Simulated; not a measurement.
The same redistribution along the group O, Se, Te.

Gas-phase electronic energies from the program, PBE0-D4/def2-TZVP geometries. CCSD(T)/CBS adds triple-zeta CCSD(T) − MP2 to the extrapolated MP2 energy (def2 sets, frozen cores). DFT in def2-TZVPP. Elements past krypton have def2 core potentials. For Se, Te outer-core shells are correlated without core-valence functions, which leaves a few kJ/mol of doubt a bond. Scalar relativity is left out up to krypton. Each species was taken in one conformer, which may not be the lowest.

| reaction | HF/CBS(def2) (kJ/mol) | B2PLYP (kJ/mol) | MP2/CBS(def2) (kJ/mol) | r2SCAN-D4 (kJ/mol) | CCSD(T)/CBS(def2) (kJ/mol) |
| --- | --- | --- | --- | --- | --- |
| `OC(F)[SiH3]` + `[CH3][Al]([CH3])[F]` → `[CH3][Al]([CH3])[OH]` + `FC(F)[SiH3]` | 60 | 60 | 65 | 58 | 63 |
| `FC([SiH3])[SeH]` + `[CH3][Al]([CH3])[F]` → `[CH3][Al]([CH3])[SeH]` + `FC(F)[SiH3]` | 74 | 92 | 104 | 85 | 95 |
| `FC([SiH3])[TeH]` + `[CH3][Al]([CH3])[F]` → `[CH3][Al]([CH3])[TeH]` + `FC(F)[SiH3]` | 77 | 97 | 108 | 90 | 101 |

Largest T1 diagnostic: 0.012, for `FC(F)[SiH3]`.

Wall-clock times of runs on species here (8 to 11 atoms): PBE0-D4/def2-TZVPP single point (8 runs), 2.3 to 6.5 s each; PBE0-D4/def2-TZVP vibrational analysis (7 runs), 77 s to 4.7 min each. They ran on 2 to 4 threads of various AMD EPYC and Arm Neoverse processors (where recorded). Some hosts were shared, and the program was a development build.
